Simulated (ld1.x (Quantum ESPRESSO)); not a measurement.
## Li: ultrasoft pseudisation with PW91, scalar-relativistic reference atom.

- Element: lithium (Li)
- Generator: ld1.x (Quantum ESPRESSO) 7.5
- Type: ultrasoft
- Functional: PW91
- Relativity: scalar-relativistic
- Frozen core: none
- Valence charge: 3
- Reference configuration: 1s2 2s1 2p0
- Partial waves: 1s (bound): rcut 0.95, rcutus 1.15 bohr; 2s (bound): rcut 0.95, rcutus 1.15 bohr; 2p (bound, empty): rcut 3.70, rcutus 4.65 bohr; 2p channel at 0.5 Ry: rcut 3.70, rcutus 4.65 bohr; 3d channel at 0.05 Ry: rcut 3.40, rcutus 3.95 bohr; 3d channel at 2.8 Ry: rcut 3.40, rcutus 3.95 bohr
- Local potential: all-electron potential smoothed inside 3.20 bohr (lloc = -2)
- Core correction: none
- Augmentation charge: PSQ, inside the norm-conserving radii

All-electron outer shells of the reference configuration (PW91, scalar-relativistic, ld1.x):

```csv
shell,level (eV),outermost node (bohr),outermost maximum (bohr)
1s,-52.04,–,0.36
2s,-2.89,0.83,3.12
2p,-1.11,–,3.86
```

(1) Estimate the cutoffs (Ry, on a coarse ladder) from which the occupation-weighted sum of valence levels, in a spherical-Bessel basis at the reference potential, stays within 10 and 1 mRy of its value at 400 Ry.

(2) What does a ghost test show?

(3) Is the overlap operator S = 1 + Σ q|β⟩⟨β| positive definite (Bessel basis up to 400 Ry)?

(4) Which valence shell sets the plane-wave cutoff?

Answers

(1) 50 Ry and 70 Ry.

(2) No extra level below or beside the all-electron valence levels (s, p, d, f tested).

(3) Yes: its lowest eigenvalue is 0.31 (s channel).

(4) 2s: its level needs 70 Ry to come within 1 mRy, against 40 Ry for 1s.

4 of 4 tests not solved or not reliable. Not counted: 1s2 2s0.5 2p0 (pseudo-atom not self-consistent, printed error -81.6 eV); 1s2 2s0 2p1 (solver errors, printed error -74.4 eV); 1s2 2s0 2p0 (solver errors, printed error -72.2 eV); 1 more.

Cost: the calculation behind this took 2.3 s on one thread (processor not recorded).
